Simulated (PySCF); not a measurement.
Ga(AsH2)(H)2 (AsGaH4), SMILES [GaH2][AsH2]. Heavy atoms are numbered as in [GaH2:1][AsH2:2]. Hydrogens are named by the atom that carries them.

Coordinates come from a PBE0-D3(BJ)/def2-TZVP optimisation.

Method: PBE/def2-TZVPD run with PySCF.

Mulliken values depend strongly on the basis, most of all with diffuse functions as here. ESP charges are fitted to the potential on shells at 1.4 to 2.0 van der Waals radii. Atomic charges (e), one atom of each kind:

```json
[
 {"atom": "Ga1 (GaH2)", "Mulliken": "0.35", "IAO": "0.32", "ESP fit": "0.50", "meta-Löwdin": "0.19"},
 {"atom": "As2 (AsH2)", "Mulliken": "-0.46", "IAO": "-0.09", "ESP fit": "-0.18", "meta-Löwdin": "-0.12"},
 {"atom": "H on As2", "Mulliken": "0.17", "IAO": "0.00", "ESP fit": "0.02", "meta-Löwdin": "0.02"},
 {"atom": "H on Ga1", "Mulliken": "-0.12", "IAO": "-0.12", "ESP fit": "-0.18", "meta-Löwdin": "-0.05"}
]
```
